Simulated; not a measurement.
Reactions of C$_{2}$H$_{12}$N$_{4}$Ti, SMILES `C[N](C)[Ti]([NH2])([NH2])[NH2]`.

Calculated with an electronic-structure code (gas phase, PBE0-D4/def2-TZVP geometries, no zero-point term in ΔE). CCSD(T)/CBS adds triple-zeta CCSD(T) − MP2 to the extrapolated MP2 energy (def2 sets, frozen cores). This one scheme is used for every species. For Ti outer-core shells are correlated without core-valence functions, which leaves a few kJ/mol of doubt a bond. Scalar relativity is left out up to krypton. One conformer a species, not always the lowest.

```tsv
reaction	MP2/CBS(def2) (eV)	CCSD(T)/CBS(def2) (eV)
`C[N](C)[Ti]([NH2])([NH2])[NH2]` + HCl → `[NH2][Ti]([NH2])([NH2])[Cl]` + `CNC`	-0.97	-0.95
`C[N](C)[Ti]([NH2])([NH2])[NH2]` + NH₃ → `[NH2][Ti]([NH2])([NH2])[NH2]` + `CNC`	0.26	0.21
`C[N](C)[Ti]([NH2])([NH2])[NH2]` + CH₃OH → `C[O][Ti]([NH2])([NH2])[NH2]` + `CNC`	-0.53	-0.58
`C[N](C)[Ti]([NH2])([NH2])[NH2]` + H–F → `[NH2][Ti]([NH2])([NH2])[F]` + `CNC`	-0.86	-0.95
```

Largest T1 diagnostic: 0.025, for `[NH2][Ti]([NH2])([NH2])[Cl]`.

Wall-clock times of runs on species here: PBE0-D4/def2-TZVP vibrational analysis (8 runs), 1.2 s to 3.1 min each. They ran on 2 to 4 threads of AMD EPYC 7R13 or Arm Neoverse V1 (where recorded), plus one NVIDIA H100 GPU for 2 of the runs. Some shared hosts and GPUs; development build.
